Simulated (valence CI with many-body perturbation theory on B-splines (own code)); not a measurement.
Values are calculated unless marked as measured or tabulated.
# Ladder of approximations for Th XX

Level of theory: configuration interaction combined with many-body perturbation theory (CI+MBPT): three valence electrons over a frozen Dirac-Fock core [Xe] 4f14, a basis of 9 s, 9 p, 10 d, 8 f, 5 g, 3 h, 1 i functions for each j, with the one-electron correlation potential Σ1 (screened to all orders), the two-electron term Σ2, the three-electron term Σ3, Breit, model QED; selected single and double excitations, second order for the rest (own B-spline code, finite nucleus).

No measured spectrum was set against this ion. As an estimate, terms of the open shell hold to 2 to 4 % of their energy, and close levels can change places. Only levels of the ground parity were solved; by the run's estimate the other parity begins above the list, which can be wrong where configurations are misplaced.

Each rung adds one term. CI alone is the Dirac-Coulomb CI over the frozen core; QED comes last and gives the full result, which names the levels. Energies are above (5d3/2^3) J=3/2 on the same rung, in cm⁻¹.

Levels are named by their leading jj configuration (3d3/2^4 stands for four electrons in 3d with j = 3/2), which in mixed levels can hold well under half, so a name can repeat and another be missing. Letters in brackets count levels of one name in rising energy.

```csv
Level,CI alone
(5d3/2^2 5d5/2) J=5/2 [a],56245
(5d3/2^2 5d5/2) J=3/2,66863
(5d3/2^2 5d5/2) J=7/2,73399
(5d3/2^2 5d5/2) J=9/2,76025
(5d3/2^2 5d5/2) J=1/2,75274
(5d3/2^2 5d5/2) J=5/2 [b],109048
(5d3/2 5d5/2^2) J=7/2 [a],128823
(5d3/2 5d5/2^2) J=9/2,136312
(5d3/2 5d5/2^2) J=3/2 [a],142507
(5d3/2 5d5/2^2) J=1/2,146806
(5d3/2 5d5/2^2) J=11/2,153970
(5d3/2 5d5/2^2) J=5/2 [a],153396
(5d3/2 5d5/2^2) J=5/2 [b],163584
(5d3/2 5d5/2^2) J=7/2 [b],167743
(5d3/2 5d5/2^2) J=3/2 [b],192579
(5d5/2^3) J=9/2,207063
```

Problem. What do these energies become with core correlation, Breit and QED?

Solution. (5d3/2^2 5d5/2) J=5/2 [a] 56766 (+521); (5d3/2^2 5d5/2) J=3/2 67172 (+309); (5d3/2^2 5d5/2) J=7/2 72895 (-504); (5d3/2^2 5d5/2) J=9/2 74806 (-1219); (5d3/2^2 5d5/2) J=1/2 75370 (+96); (5d3/2^2 5d5/2) J=5/2 [b] 108436 (-612); (5d3/2 5d5/2^2) J=7/2 [a] 129501 (+678); (5d3/2 5d5/2^2) J=9/2 136395 (+83); (5d3/2 5d5/2^2) J=3/2 [a] 143750 (+1242); (5d3/2 5d5/2^2) J=1/2 148129 (+1323); (5d3/2 5d5/2^2) J=11/2 152472 (-1498); (5d3/2 5d5/2^2) J=5/2 [a] 152519 (-876); (5d3/2 5d5/2^2) J=5/2 [b] 163381 (-202); (5d3/2 5d5/2^2) J=7/2 [b] 166387 (-1357); (5d3/2 5d5/2^2) J=3/2 [b] 194328 (+1749); (5d5/2^3) J=9/2 208079 (+1016).

Problem. How does the ionisation energy move along the ladder, and which term matters most?

Solution. CI alone 449.65, + Σ1 451.83, + Σ2 452.91, + Σ3 452.92, + Breit 452.65, + QED 452.70 eV. The largest step is Σ1, 2.18 eV. NIST lists 451 ± 4 eV (theoretical).

Cost: the run behind this needed 91 s of wall time on one thread of Arm Neoverse V1. The host was shared, so the time is rough.
